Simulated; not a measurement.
Reactions of `C[SiH](N)S`.

Calculated with an electronic-structure code (gas phase, PBE0-D4/def2-TZVP geometries, no zero-point term in ΔE). CCSD(T)/CBS adds triple-zeta CCSD(T) − MP2 to the extrapolated MP2 energy (def2 sets, frozen cores). This one scheme is used for every species. DFT in def2-TZVPP. def2 core potentials past Kr. For Te outer-core shells are correlated without core-valence functions, which leaves a few kJ/mol of doubt a bond. One conformer a species, not always the lowest.

```tsv
reaction	CCSD(T)/CBS(def2) (kJ/mol)
`C[SiH](N)S` + `CO[Si](N)(F)F` → `CN[Si](F)(F)OC` + `N[SiH2]S`	91
`C[SiH](N)S` + CH₃NH₂ → `CN[SiH](C)S` + NH₃	?
`C[SiH](N)S` + `CCOCN` → `N[SiH](N)S` + `CCOCC`	-73
`C[SiH](N)S` → NH₃ + `C[Si]S`	?
`C[SiH](N)S` + H₂ → `N[SiH2]S` + CH₄	-17
`C[SiH](N)S` → CH₄ + `N[Si]S`	?
`C[SiH](N)S` + HCl → `N[SiH](S)Cl` + CH₄	-112
`C[SiH](N)S` + CH₃NH₂ → `CN[SiH](N)S` + CH₄	-73
`C[SiH](N)S` → CH₃SH + `N[SiH]`	284
`C[SiH](N)S` + H₂Te → `C[SiH](N)[TeH]` + H₂S	-1
```

**Question.** Fill in the missing values. (Estimate.)

**Answer.** Computed: `C[SiH](N)S` + CH₃NH₂ → `CN[SiH](C)S` + NH₃: -2.7 kJ/mol; `C[SiH](N)S` → NH₃ + `C[Si]S`: +223.4 kJ/mol; `C[SiH](N)S` → CH₄ + `N[Si]S`: +114.3 kJ/mol.

Largest T1 diagnostic: 0.015, for `N[SiH]`.

Wall times of runs on species here: PBE0-D4/def2-TZVP vibrational analysis (17 runs), 0.15 s to 4.4 min each. They ran on 2 to 4 threads of various AMD EPYC, Arm Neoverse and Intel Xeon processors (where recorded). Some shared hosts; development build.
